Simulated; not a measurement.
C2HAlCl2⁻, that is AlCl2(CCH) with one electron more. The state is a doublet with charge -1. Geometry PBE0-D4/def2-SVP, that of the neutral singlet; atoms count from 1.

```xyz
6

Al    0.9236    0.3976    0.6046
Cl    2.3975   -0.9112    1.2841
Cl    1.1301    2.4296    1.0231
C    -0.5612   -0.2415   -0.3661
C    -1.5215   -0.6548   -0.9950
H    -2.3685   -1.0197   -1.5506
```

The highest occupied level of the charge -1 doublet lies above zero (up to 1.45 eV). By energy differences its removal costs 0.21 eV (vertical, to the charge 0 singlet, at PBE0-D4/def2-TZVPD); a positive level beside a positive removal energy at the same level points to self-interaction error.

Problem. Estimate the Mulliken populations from the PBE0/def2-TZVPD orbitals of the program.

Solution. 
```tsv
atom	charge (e)	spin (α − β)
Al1	-0.08	0.69
Cl2	-0.34	0.03
Cl3	-0.34	0.03
C4	-0.41	-0.22
C5	0.02	0.50
H6	0.16	-0.02
```
Mulliken values and Mayer orders depend strongly on the basis. With diffuse functions, as here, like atoms can get unlike values, and bond orders can come out too low or too high.

Problem. Where does the spin sit?

Solution. Summed by element: Al 0.69, Cl 0.05, C 0.27, H -0.02, of 1 unpaired in all. Largest on single atoms: Al1 0.69, C5 0.50, C4 -0.22.

Problem. And the Mayer bond orders between bonded heavy atoms (over 0.3)?

Solution. Al1–Cl2 1.02 (2.08 Å); Al1–Cl3 1.02 (2.08 Å); Al1–C4 1.53 (1.89 Å); C4–C5 1.48 (1.22 Å).
